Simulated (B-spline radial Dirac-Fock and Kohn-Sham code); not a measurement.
**Electron momentum distribution of Ac⁶²⁺: Compton profiles**

System: the Ac⁶²⁺ ion in the configuration 1s2 2s2 2p6 3s2 3p6 3d9.

Input of the calculation (task.json; shells as n, l, electrons):

```json
{"items": [{
  "Z": 89,
  "q": 62,
  "cfg": [[1, 0, 2], [2, 0, 2], [2, 1, 6], [3, 0, 2], [3, 1, 6], [3, 2, 9]],
  "A": 227,
  "rrms": 5.6697,
  "do": ["scatter"],
  "s": [0.0, 0.05, 0.1, 0.15, 0.2, 0.25, 0.3, 0.35, 0.4, 0.45, 0.5, 0.6, 0.7, 0.8, 0.9, 1.0, 1.1, 1.2, 1.4, 1.6, 1.8, 2.0, 2.5, 3.0, 3.5, 4.0, 5.0, 6.0],
  "pz": [0, 0.1, 0.2, 0.3, 0.4, 0.5, 0.6, 0.8, 1.0, 1.2, 1.4, 1.6, 1.8, 2.0, 2.5, 3.0, 4.0, 5.0, 7.0, 10.0, 15.0, 20.0, 30.0, 40.0, 60.0, 100.0],
  "hv_scatter": [2000, 10000, 17479.3, 20000, 30000, 100000, 500000, 1000000]
}]}
```

Launch: `python xray_run.py task.json out`

These are calculated numbers from a radial finite-basis atomic code; the model is the impulse approximation on Dirac-Fock orbitals of the configuration average with a finite nucleus. pz is in atomic units of momentum; subshell profiles are per electron, for a selection of subshells; open shells are spread over both j values by their weights.

| pz | J total | J 1s1/2 | J 2s1/2 | J 3p3/2 | J 3d5/2 |
| --- | --- | --- | --- | --- | --- |
| 5 | 0.6662 | 0.00776 | 0.0257 | 0.0359 | 0.0250 |
| 7 | 0.6153 | 0.00771 | 0.0238 | 0.0324 | 0.0247 |
| 10 | 0.5184 | 0.00759 | 0.0202 | 0.0236 | 0.0233 |
| 15 | 0.3514 | 0.00732 | 0.0138 | 0.00910 | 0.0176 |
| 20 | 0.2275 | 0.00696 | 0.00826 | 0.00290 | 0.0107 |
| 30 | 0.1016 | 0.00607 | 0.00232 | 0.00177 | 0.00274 |
| 40 | 0.05101 | 0.00509 | 0.000835 | 0.00128 | 0.000641 |
| 60 | 0.01734 | 0.00329 | 0.000665 | 0.000328 | 4.58e-05 |
| 100 | 0.004087 | 0.00123 | 0.000311 | 2.25e-05 | < 1e-6 |

Q: What is the peak value J(0), and which subshell contributes most to it?

A: J(0) = 0.7208. The 3p3/2 subshell gives the largest part, 21 %.

Mean momentum ⟨p⟩ by subshell (a.u.): 1s1/2 105, 2s1/2 37.4, 2p1/2 48.6, 2p3/2 39.9, 3s1/2 19.2, 3p1/2 22.8, 3p3/2 20.3, 3d3/2 24.3, 3d5/2 23.5.
